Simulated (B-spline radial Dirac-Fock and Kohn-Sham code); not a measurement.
# K-line shifts caused by a second vacancy in Fm

System: the Fm atom, configuration [Rn] 5f12 6d1 7s1 (an excited configuration).

Calculated with a radial atomic solver, using Dirac-Fock (average of configuration) total-energy differences with a finite nucleus, the Breit interaction including its frequency dependence, and self-energy and vacuum-polarisation corrections. Each two-hole energy is an average over J within one jj subconfiguration, not an observable level; in light atoms, where LS coupling holds, the j-resolved values are not observed lines, and for a K spectator the Kα1 hypersatellite is nearly forbidden. Correlation and solid-state effects are left out.

Lines without a spectator: Kα2 (K-L2) 115278.3 eV, Kα1 (K-L3) 121053.0 eV, Kβ3 (K-M2) 135134.3 eV, Kβ1 (K-M3) 136504.3 eV. Shifts in eV with one spectator hole (a dash: not computed, or left out as unreliable):

| spectator hole | Kα2 | Kα1 | Kβ3 | Kβ1 |
| --- | --- | --- | --- | --- |
| K (1s) | +1639.4 | +1892.6 | +2164.5 | +2226.0 |
| L2 (2p1/2) | +244.4 | +370.0 | – | +607.6 |
| L3 (2p3/2) | +116.8 | +153.1 | +337.9 | – |
| M2 (3p1/2) | – | +66.0 | +105.5 | +127.5 |
| M3 (3p3/2) | +20.95 | – | +66.0 | +71.4 |
| M4 (3d3/2) | +5.45 | +4.20 | – | – |
| M5 (3d5/2) | -1.09 | +5.58 | – | – |
